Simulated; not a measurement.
Results of a calculation; reference values are marked as such.
The tennessine ion Ts8+ is in [Rn] 5f14 6d9. Level of theory: non-relativistic Kohn-Sham, PBE, spin-polarised, spherical densities, point nucleus (a radial shooting solver on a logarithmic mesh with Libxc functionals). Open shells are filled with parallel spins first. One electron is removed from 6p, 6d, 5f, 6s in turn, with full relaxation. Which removal costs least, and what does each cost?

Answer. 6d 136.28 eV; 6p 191.16 eV; 6s 223.59 eV; 5f 282.10 eV. The 6d electron leaves first.

Time and hardware: 5 timed runs behind this took 0.2 to 0.21 s of wall time each (median 0.21 s), on one thread (processor not recorded).
